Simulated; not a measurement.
Starting geometry of a relaxation: H11Si5 (intended: SMILES [SiH2][Si]([SiH3])([SiH3])[SiH3]), torsions set: Si3-Si2-Si4-H11 = 120 deg, Si3-Si2-Si5-H14 = 120 deg.

```xyz
16

Si    -1.1394    -0.2767     2.2148
Si    -0.0780    -0.0236     0.1847
Si    -0.0030     2.1672    -0.6756
Si    -1.1751    -1.3695    -1.3830
Si     2.1296    -0.7812     0.4279
H     -0.8395     0.6391     3.3238
H     -2.5890    -0.4751     2.2995
H      0.6298     3.0743     0.2851
H      0.7337     2.3088    -1.9348
H     -1.3513     2.6869    -0.9161
H     -0.3221    -2.4593    -1.8583
H     -2.3843    -1.9908    -0.8436
H     -1.5850    -0.6154    -2.5686
H      2.4653    -1.1284     1.8099
H      2.3963    -1.9769    -0.3738
H      3.1123     0.2210     0.0086
```
Charge 0, spin multiplicity 2.

Q: Describe the outcome of relaxing it with PBE0/def2-TZVP, unrestricted.

A: After 24 energy evaluations the energy has fallen by 5.26 kcal/mol and the intended bonds are there. The end point (Cs): minimum. The set torsions now read 177, 61°.

Final geometry:
```xyz
16

Si    -1.1214    -0.5131     2.1536
Si    -0.0577    -0.0937     0.1323
Si    -0.2076     2.1882    -0.3919
Si    -1.0939    -1.3633    -1.5401
Si     2.1906    -0.7191     0.3230
H     -0.4910     0.1547     3.3267
H     -2.5842    -0.2313     2.1436
H      0.4318     2.9970     0.6804
H      0.4769     2.4803    -1.6820
H     -1.6353     2.5891    -0.5087
H     -0.9495    -2.8150    -1.2490
H     -2.5426    -1.0322    -1.6162
H     -0.4708    -1.0759    -2.8606
H      2.8473     0.0427     1.4194
H      2.2991    -2.1729     0.6189
H      2.9086    -0.4352    -0.9490
```

At the end point <S²> = 0.75. Bonds are judged by distance (1.2 times the sum of covalent radii, 1.32 for bridging hydrogen, 1.5 where pieces are held stiffly; atoms across a flat four-ring of two O, N, S or halogen bridges, and doubly bridged s-block atoms, are not joined).
